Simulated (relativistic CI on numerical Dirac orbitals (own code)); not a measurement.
**Calculated levels, Bk⁵⁵⁺**

Method of calculation: Dirac-Coulomb-Breit CI, separate exchange-only KLI orbitals for each configuration, a model potential for QED, unscaled Slater integrals (own radial code, finite nucleus).

Configurations in the expansion (outside the closed core [Ar] 3d10): 4s2 4p6 4d6, 4s2 4p6 4d5 4f, 4s2 4p5 4d7, 4s2 4p4 4d8, 4s 4p6 4d7, 4s 4p6 4d6 4f, 4p6 4d8, 4s 4p5 4d8, 4s2 4p6 4d5 5s, 4s2 4p6 4d5 5d, 4s2 4p4 4d7 5s, 4s2 4p6 4d4 5s2, 4s 4p6 4d6 5s, 4s2 4p6 4d5 6s, 4p6 4d7 5s, 4s 4p6 4d5 5s2. Levels of other configurations are missing.

The lowest level is 4s2 4p6 4d6 3F_4, with 42 % of that term; Hund's rules for 4s2 4p6 4d6 give 5D with J = 4, of which the calculation keeps J, while another term leads.

```tsv
No.	Configuration	Term	J	E (eV)	%	Landé g	Lifetime (s)
1	4s2 4p6 4d6	3F	4	0.000	42	1.218	
2	4s2 4p6 4d6	3P	2	4.290	37	1.234	9.58e+01
3	4s2 4p6 4d6	3P	0	15.398	58		2.17e-01
4	4s2 4p6 4d6	5D	3	70.118	55	1.313	2.21e-07
5	4s2 4p6 4d6	5D	4	70.764	46	1.186	2.53e-07
6	4s2 4p6 4d6	5D	1	72.736	42	1.230	1.92e-07
7	4s2 4p6 4d6	3G	5	76.034	62	1.129	1.14e-06
8	4s2 4p6 4d6	3H	6	76.531	64	1.097	1.70e-03
9	4s2 4p6 4d6	3F	2	79.401	46	1.006	3.95e-07
10	4s2 4p6 4d6	3D	3	80.648	35	1.074	6.72e-07
11	4s2 4p6 4d6	3P	0	85.168	56		2.94e-05
12	4s2 4p6 4d6	3P	1	88.590	73	1.268	5.14e-07
13	4s2 4p6 4d6	1G	4	89.095	49	1.053	1.75e-05
14	4s2 4p6 4d6	1D	2	89.474	28	1.116	3.21e-06
15	4s2 4p6 4d6	3F	3	89.739	58	1.055	1.10e-06
16	4s2 4p6 4d6	5D	2	143.273	66	1.420	1.10e-07
17	4s2 4p6 4d6	5D	0	144.621	67		9.81e-08
18	4s2 4p6 4d6	3H	4	147.267	42	1.106	1.42e-07
19	4s2 4p6 4d6	5D	3	148.585	36	1.202	1.48e-07
20	4s2 4p6 4d6	3H	5	150.328	62	1.087	2.39e-07
21	4s2 4p6 4d6	1I	6	152.795	64	1.052	4.18e-07
22	4s2 4p6 4d6	3F	3	153.896	43	0.989	2.14e-07
23	4s2 4p6 4d6	3D	1	154.121	51	0.977	1.74e-07
24	4s2 4p6 4d6	1G	4	156.347	47	1.041	2.98e-07
25	4s2 4p6 4d6	3F	2	156.699	36	1.052	2.59e-07
26	4s2 4p6 4d6	3F	2	163.350	64	0.900	1.69e-07
27	4s2 4p6 4d6	3F	4	166.759	61	1.153	2.78e-07
28	4s2 4p6 4d6	1D	2	175.988	73	1.037	3.21e-07
29	4s2 4p6 4d6	1S	0	186.290	77		2.50e-07
30	4s2 4p6 4d6	3P	1	220.526	57	1.493	7.24e-08
```

Energies count from the lowest computed level; lifetimes are radiative, by E1, M1, E2, M2, E3 decay to levels of this space only.

The mean weight of the leading LS term, summed over parents, in these 30 levels is 53 %, and that of the leading jj configuration (from the same eigenvectors) 99 %, so jj coupling describes them better and the LS labels are nominal.

At this charge energies of transitions that change n are usually good to better than 1 %, and those within a shell (Δn = 0) to a few per cent.

LS names give the leading component of a level, which can be under half, so a name can repeat, a term be missing and a line seem to break the LS rules.

Run time: the run behind this took 2.1 s of wall time on one thread (processor not recorded).
